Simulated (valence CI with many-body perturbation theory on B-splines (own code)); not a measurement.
The numbers below are computed, except where a source is named.
Sensitivity of CI+MBPT for Mc¹²⁺

Method: valence CI with perturbative core correlation (CI+MBPT): three valence electrons over a frozen Dirac-Fock core [Rn] 5f14, radial functions for each j: 6 s, 6 p, 5 d, 5 f, 1 g, with the one-electron correlation potential Σ1 (screened to all orders), the two-electron term Σ2, the three-electron term Σ3, Breit, model QED; selected single and double excitations, second order for the rest, scaled by the run's own slope (own B-spline code, finite nucleus).

No measured levels were compared; by estimate terms of the open shell hold to 2 to 4 % of their energy, and close levels can change places. Only levels of the ground parity were solved; by the run's estimate the other parity begins above the list, which can be wrong where configurations are misplaced. The start configuration was taken from a lighter ion of the sequence.

The reference run has the lowest level (6d3/2^3) J=3/2 and an ionisation energy of 200.900 eV. Its largest variational space holds 3255 state functions.

Levels are named by their leading jj configuration (3d3/2^4 stands for four electrons in 3d with j = 3/2), which in mixed levels can hold well under half, so a name can repeat and another be missing. Letters in brackets count levels of one name in rising energy.

Changed runs:
A. size limit of the variational space 10000 → 1500; second order for the rest on → off; Breit term on → off
B. size limit of the variational space 10000 → 1500; second order for the rest on → off
C. correlating orbitals by l 3 3 3 3 1 → 4 4 0 0 0; logarithmic knot step 0.27 → 0.4
D. Davidson iteration limit 60 → 3 (bad on purpose)

Excitation energies of the reference run in cm⁻¹, and shifts in cm⁻¹:

```csv
Level,Reference,A,B,C,D
(6d3/2^2 6d5/2) J=5/2 [a],46930,+676,+10,-451,0
(6d3/2^2 6d5/2) J=3/2,53235,+645,+7.2,-17,0
(6d3/2^2 6d5/2) J=7/2,58267,+709,+7.4,+204,0
(6d3/2^2 6d5/2) J=1/2,58658,+639,-11,+206,0
(6d3/2^2 6d5/2) J=9/2,59375,+684,-3.3,+517,0
(6d3/2^2 6d5/2) J=5/2 [b],82787,+736,+23,+984,0
(6d3/2 6d5/2^2) J=7/2 [a],104462,+1317,-1.0,-147,0
(6d3/2 6d5/2^2) J=9/2,109614,+1354,-4.7,+103,0
(6d3/2 6d5/2^2) J=3/2 [a],113933,+1313,+4.9,+116,0
(6d3/2 6d5/2^2) J=1/2,115663,+1301,-11,+295,0
(6d3/2 6d5/2^2) J=5/2 [a],119473,+1307,+32,+586,0
(6d3/2 6d5/2^2) J=11/2,120561,+1356,-11,+964,0
Ionisation energy (eV),200.900,+0.122,-0.0015,-0.097,0
```

Run D: The Davidson iterations stopped at their limit.

Cost: 5 timed runs behind this (1 unconverged or failed) lasted 42 to 71 s of wall time each (median 68 s), on one thread of Arm Neoverse V2. The hosts were shared with other jobs.
